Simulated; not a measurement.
Molecule: C2H11Si3 (charge 0, doublet). It need not be the lowest isomer of its formula. 
Geometry from a B3LYP-D3(BJ)/def2-TZVP optimisation:
```xyz
16

C      0.5683    -1.0277    -1.7899
Si     0.0019    -0.4458    -0.1435
C     -0.5844    -1.8836     0.9258
Si     1.7710     0.6967     0.9093
Si    -1.7323     1.1179    -0.4450
H      0.5562    -2.0719    -2.0833
H      0.9430    -0.3491    -2.5480
H      0.2226    -2.6020     1.0828
H     -0.9202    -1.5341     1.9034
H     -1.4168    -2.4049     0.4491
H      2.2708     1.7854     0.0329
H      2.8990    -0.2238     1.2030
H      1.3183     1.3004     2.1891
H     -2.1324     1.7154     0.8552
H     -1.2842     2.2128    -1.3413
H     -2.9279     0.4769    -1.0494
```
Charge 0, spin multiplicity 2.

Computed values are from the program. Valence correlation only, unless marked. UHF or UKS for open shells. Spin-orbit coupling is left out. No relativistic terms. Basis-set limits of correlation are two-point, X^-3; Hartree-Fock from the larger set. [CCSD(T)-MP2]/basis is that difference in the basis named.

atomisation energy De: 5226.9 kJ/mol at RI-MP2/CBS(cc-pV(T+d)Z,cc-pV(Q+d)Z)+[CCSD(T)-MP2]/cc-pV(T+d)Z
total energy: -949.8984 Eh at RI-MP2/CBS(cc-pV(T+d)Z,cc-pV(Q+d)Z)+[CCSD(T)-MP2]/cc-pV(T+d)Z
dipole moment: 1.10 D at CCSD(T)/aug-cc-pV(D+d)Z
T1 diagnostic: 0.014 at CCSD/cc-pV(T+d)Z
